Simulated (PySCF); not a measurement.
Work out the structure from these simulated measurements.

Formula: C5H11BN2.

| Item | Value |
| --- | --- |
| Rotational structure | rotational constants A, B, C: 3.215, 2.065, 1.291 GHz [PBE0-D3(BJ)/def2-SVP] |
| 13C NMR | chemical shifts (computed TMS as zero) by class: 171.9 (1 C), 113.4 (2 C), 37.9 (2 C) ppm [GIAO KT2/pcSseg-1] |
| 1H NMR | chemical shifts (computed TMS as zero) by class: 6.38 (2 H), 3.56 (6 H), 1.42 (3 H) ppm [GIAO KT2/pcSseg-1] |
| XPS | B1s 192.4, C1s 291.4 (×2), C1s 291.6, C1s 292.2 (×2), N1s 406.6 (×2) eV [ΔSCF SCAN, pcX-2 on the ionised atom, pcseg-1 elsewhere, spin-free X2C] |
| UV, first state | lowest singlet excitation: 6.15 eV (202 nm, f = 0.270) [TDDFT wB97X-D/def2-SVPD] |
| Couplings | largest of the computed one-bond spin–spin couplings (means over like bonds): 13C–1H +203.1 (×2), 13C–1H +147.2 (×6), 11B–1H +98.4 (×3), 13C–13C +82.9, 13C–11B +51.8, 15N–13C -14.4 (×2), 15N–13C -12.7 (×2), 15N–13C -9.5 (×2) Hz [B3LYP/pcJ-1, spin–dipole term left out for some pairs] |
| Triplet | lowest triplet excitation (Tamm–Dancoff): 4.72 eV [TDA wB97X-D/def2-SVPD] |

Gas-phase values; electronic properties from PySCF, density fitting. Levels stand in brackets. Geometry: PBE0-D3(BJ)/def2-SVP, one conformer, isolated molecule. NMR classes are plain means over equivalent atoms (diastereotopic ones count apart unless rotation or inversion swaps them), as if these changed places fast.

Q: Give a SMILES that accounts for the data.

A: 5 carbons fall into 3 classes; from least to most shielded: carbon bonded to B and 2 N (171.9 ppm), carbon bonded to C, N and H (113.4 ppm, 2 C), carbon bonded to N and 3 H (37.9 ppm, 2 C). Hydrogen classes from least to most shielded: 2 H on 2 like atoms (carbon bonded to C, N and H) (6.38 ppm), 6 H on 2 like atoms (carbon bonded to N and 3 H) (3.56 ppm, a mean of values up to 0.8 ppm apart in this geometry), 3 H on a boron bonded to C and 3 H (1.42 ppm). The couplings run between: +203.1 Hz, carbon bonded to C, N and H and its hydrogen (with 1 like pair); +147.2 Hz, carbon bonded to N and 3 H and its hydrogen (with 5 like pairs); +98.4 Hz, boron bonded to C and 3 H and its hydrogen (with 2 like pairs); +82.9 Hz, carbon bonded to C, N and H and carbon bonded to C, N and H; +51.8 Hz, carbon bonded to B and 2 N and boron bonded to C and 3 H; -14.4 Hz, nitrogen bonded to 3 C and carbon bonded to N and 3 H (with 1 like pair); -12.7 Hz, nitrogen bonded to 3 C and carbon bonded to C, N and H (with 1 like pair); -9.5 Hz, nitrogen bonded to 3 C and carbon bonded to B and 2 N (with 1 like pair). The core levels belong to: B1s 192.4 eV, boron bonded to C and 3 H; C1s 291.4 eV, carbon bonded to C, N and H; C1s 291.6 eV, carbon bonded to B and 2 N; C1s 292.2 eV, carbon bonded to N and 3 H; N1s 406.6 eV, nitrogen bonded to 3 C. One atom of each topological class was ionised and stands for its class. The optimised geometry has point group Cs and is an asymmetric top. Structure: B(IMe)H3, `[H]B([H])([H])<-[c-]1n(C)cc[n+]1C`. Computed isomers that give other values at the same levels: `CB1(C)NC=CC=N->1` (13C chemical shifts (computed TMS as zero) by class: 145.8 (2 C), 84.7 (1 C), 14.1 (2 C) ppm). The assignments are read from this structure; whether some other isomer fits the data as well wasn't checked.

Cost: 6 timed runs behind this (inputs of 19 atoms) took 36 s to 4.6 min of wall time each (median 2.5 min), on one thread of AMD EPYC or Arm Neoverse V2. For example: KT2/pcSseg-1 NMR shielding (2 runs), 36 s to 1.9 min each; TDDFT wB97X-D/def2-SVPD, 2.3 min; B3LYP/pcJ-1 indirect spin-spin coupling, 3.6 min; PBE0-D3(BJ)/def2-SVP geometry optimisation, 4.6 min. The times give a sense of scale, and aren't a controlled comparison. The hosts were shared, so the times are rough.
